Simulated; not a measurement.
Values are calculated unless marked as measured or tabulated.
Orbital eigenvalues (eV) of the actinium ion Ac+, [Rn] 7s2, at several levels of relativity; Dirac values are averaged over j with weights 2j + 1. Spin-unpolarised spherical Kohn-Sham, PBE, point nucleus unless stated (finite: rms radius 5.6697 fm), a radial shooting solver on a logarithmic mesh with Libxc functionals. A level marked "c x" has the speed of light scaled by that factor.

shell  non-rel.  scalar-rel.  Dirac, finite nucleus  Dirac, c x 5  change of magnitude, last against first (%)
3p      -3754.0      -4049.1                -4096.0       -3765.3                                        +0.30
3d      -3260.6      -3240.2                -3229.4       -3259.8                                        -0.02
4s      -992.92      -1232.5                -1226.5       -1000.0                                        +0.72
4p      -872.73      -941.76                -954.04       -875.38                                        +0.30
4d      -649.27      -636.42                -634.08       -648.80                                        -0.07
4f      -341.48      -307.94                -306.39       -340.18                                        -0.38
5s      -217.74      -269.94                -268.36       -219.26                                        +0.70
5p      -172.77      -182.29                -185.02       -173.16                                        +0.22
5d      -95.276      -87.279                -86.796       -94.983                                        -0.31
6s      -39.809      -47.667                -47.346       -40.029                                        +0.55
6p      -27.385      -27.023                -27.494       -27.383                                        -0.01
7s      -8.4631      -9.2702                -9.2527       -8.4864                                        +0.28

Run times: 4 timed runs behind this took 0.09 to 0.16 s of wall time each, on one thread (processor not recorded).
